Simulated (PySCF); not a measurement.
Geometries of 4 isomers of C5H4O2, from PBE0-D3(BJ)/def2-SVP geometry optimisation, gas phase (PySCF 2.14.0). One conformer each, no zero-point energy, no frequencies.

Question: Which is lowest in electronic energy at this level?
A.
```xyz
11
angstrom
C      3.155   -0.224   -0.428
C      1.994   -0.326   -0.086
C      0.650   -0.478    0.335
C     -0.357    0.352    0.008
C     -1.715    0.070    0.515
O     -2.018   -0.864    1.215
O     -2.599    0.988    0.102
H      4.180   -0.130   -0.735
H      0.408   -1.336    0.974
H     -0.210    1.230   -0.623
H     -3.457    0.731    0.473
```
B.
```xyz
11
angstrom
O     -1.797   -1.870   -0.051
C     -0.955   -1.021   -0.048
C     -1.146    0.418   -0.034
C     -0.091    1.273   -0.025
C      1.247    0.768   -0.032
C      1.407   -0.576   -0.049
O      0.386   -1.428   -0.058
H     -2.181    0.760   -0.029
H     -0.262    2.353   -0.013
H      2.116    1.425   -0.024
H      2.374   -1.086   -0.058
```
C.
```xyz
11
angstrom
O     -2.977    1.049    0.290
C     -2.307    0.064    0.093
C     -0.852    0.079    0.022
C      0.069    1.090    0.143
C      1.342    0.484   -0.024
C      1.096   -0.847   -0.233
O     -0.217   -1.098   -0.206
H     -2.759   -0.949   -0.053
H     -0.167    2.135    0.330
H      2.317    0.965    0.005
H      1.747   -1.701   -0.409
```
D.
```xyz
11
angstrom
O     -2.714    0.952    0.290
C     -1.992    0.081   -0.131
C     -0.534    0.067    0.019
C      0.402   -0.918   -0.447
C      1.627   -0.476   -0.059
O      1.514    0.699    0.608
C      0.219    1.023    0.653
H     -2.410   -0.799   -0.683
H      0.180   -1.829   -0.998
H      2.635   -0.864   -0.173
H     -0.049    1.947    1.158
```

Answer: B. That is 2H-pyran-2-one (`c1cc(=O)occ1`), 11.5 kcal/mol below the next.

```csv
SMILES,atoms numbered as above,E (Eh),relative (kcal/mol),relative (kJ/mol),dipole (D)
O=c1cccco1,[O:1]=[c:2]1[cH:3][cH:4][cH:5][cH:6][o:7]1,-342.74118,0.0,0.0,4.49
O=Cc1ccco1,[O:1]=[CH:2][c:3]1[cH:4][cH:5][cH:6][o:7]1,-342.72293,11.5,47.9,3.44
O=Cc1ccoc1,[O:1]=[CH:2][c:3]1[cH:4][cH:5][o:6][cH:7]1,-342.71978,13.4,56.2,2.98
C#C/C=C/C(=O)O,[CH:1]#[C:2]/[CH:3]=[CH:4]/[C:5](=[O:6])[OH:7],-342.67884,39.1,163.7,1.46
```

As drawn, the highest has an O–H bond, which the lowest lacks.

Time and hardware: 4 timed runs behind this (PBE0-D3(BJ)/def2-SVP geometry optimisation; inputs of 11 atoms) needed 25 to 34 s of wall time each, on one thread (processor not recorded).
